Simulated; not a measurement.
A set of 12 reactions (carbene extrusion), with CCSD(T)/CBS values in kJ/mol:

```
                                                           reaction     ΔE
             `FC[SiH2][InH2]` → `[CH2]` (triplet) + `F[SiH2][InH2]`  250.2
          `C[O][Au-][OH2+]` → `[CH2]` (triplet) + `[OH][Au-][OH2+]`  372.3
             `ClC[CH2][GeH3]` → `Cl[CH2][GeH3]` + `[CH2]` (triplet)  445.9
                     `BCS[SiH2]C` → `BS[SiH2]C` + `[CH2]` (triplet)  330.5
                                    `FC(Cl)CBr` → `ClCBr` + `[CH]F`  397.3
                       `FC(Cl)CBr` → `FC(Cl)Br` + `[CH2]` (triplet)  464.2
`C[Se][SnH]([Cl])[Cl]` → `[CH2]` (triplet) + `[Cl][SnH]([Cl])[SeH]`  437.9
          `CC[CH2][AlH][CH3]` → `CC[CH2][AlH2]` + `[CH2]` (triplet)  481.0
                             `C#COCC` → `C#COC` + `[CH2]` (triplet)  450.5
             `C/C([SiH3])=C\O` → `[CH2]` (triplet) + `O/C=C/[SiH3]`  434.8
`[CH3][SnH]1[CH2][InH]1` → `[CH2]` (triplet) + `[CH2]1[InH][SnH2]1`  464.8
         `CC[CH2][Zn][CH3]` → `C[CH2][Zn][CH3]` + `[CH2]` (triplet)  439.1
```

Calculated with an electronic-structure code (gas phase, PBE0-D4/def2-TZVP geometries, no zero-point term in ΔE). CCSD(T)/CBS adds triple-zeta CCSD(T) − MP2 to the extrapolated MP2 energy (def2 sets, frozen cores). This one scheme is used for every species. Double bonds are as drawn, so ΔE can hold a change between cis and trans. Functionals use def2-TZVPP. B3LYP here is the variant with VWN-RPA as its local correlation; programs differ in this. HSE06 is defined as in plane-wave codes. Triplets are unrestricted, without spin–orbit coupling. Elements past krypton have def2 core potentials. For Au, Br, Ge, In, Se, Sn outer-core shells are correlated without core-valence functions, which leaves a few kJ/mol of doubt a bond. Scalar relativity is left out up to krypton. Each species was taken in one conformer, which may not be the lowest.

(1) Give the mean, mean absolute and largest difference (level minus CCSD(T)/CBS, kJ/mol) for: PBE-D4, B3LYP-D4, HSE06-D4, B2PLYP, PBE, revPBE, BLYP, r2SCAN0, CAM-B3LYP, LC-ωPBE, CCSD/def2-SVP, CCSD(T)/def2-TZVPP, HF/def2-QZVPP, CCSD/CBS(def2). (Estimate.)

The largest T1 diagnostic in the set is 0.018, for `[CH]F` (customary mark 0.02).

CCSD(T)/CBS is a level of theory with its own doubt, and the functionals carry their triple-zeta basis error, so these figures describe this set and don't rank the functionals.

Results:

(1) Computed: 
| level | mean | mean absolute | largest |
| --- | --- | --- | --- |
| PBE-D4 | 6.9 | 7.7 | 22.1 |
| B3LYP-D4 | -7.3 | 7.5 | -15.1 |
| HSE06-D4 | -0.5 | 5.7 | 23.0 |
| B2PLYP | -10.4 | 10.4 | -14.7 |
| PBE | -0.1 | 4.9 | 14.5 |
| revPBE | -25.9 | 25.9 | -36.0 |
| BLYP | -22.9 | 22.9 | -32.2 |
| r2SCAN0 | -25.0 | 29.3 | -37.3 |
| CAM-B3LYP | -9.4 | 9.4 | -19.2 |
| LC-ωPBE | -10.9 | 13.7 | -21.5 |
| CCSD/def2-SVP | -24.7 | 25.0 | -43.8 |
| CCSD(T)/def2-TZVPP | -10.8 | 10.8 | -15.2 |
| HF/def2-QZVPP | -141.7 | 141.7 | -161.6 |
| CCSD/CBS(def2) | -11.1 | 11.1 | -14.4 |

Wall times of runs on species here (3 to 16 atoms): PBE-D4/def2-TZVPP single point (25 runs), 0.5 to 6 s each on 2 to 4 threads, plus one NVIDIA H100 GPU for one of the runs; PBE0-D4/def2-TZVPP single point (25 runs), 0.5 to 11 s each on 2 to 4 threads, plus one NVIDIA H100 GPU for one of the runs; CCSD(T)/def2-SVP single point (23 runs), 0.46 to 9 s each on 2 to 4 threads, plus one NVIDIA H100 GPU for one of the runs; CCSD(T)/def2-QZVPP single point (3 runs), 5.5 to 71 s each on 2 threads, plus one NVIDIA H100 GPU for one of the runs; PBE0-D4/def2-TZVP relaxation (25 runs), 2.4 s to 2.1 min each on 2 to 4 threads, plus one NVIDIA H100 GPU for 3 of the runs; PBE0-D4/def2-TZVP vibrational analysis (24 runs), 1.9 s to 4.6 min each on 2 to 4 threads, plus one NVIDIA H100 GPU for 3 of the runs. They ran on various AMD EPYC, Arm Neoverse and Intel Xeon processors (where recorded). Some hosts and some GPUs were shared, so the times are rough. The program was a development build.
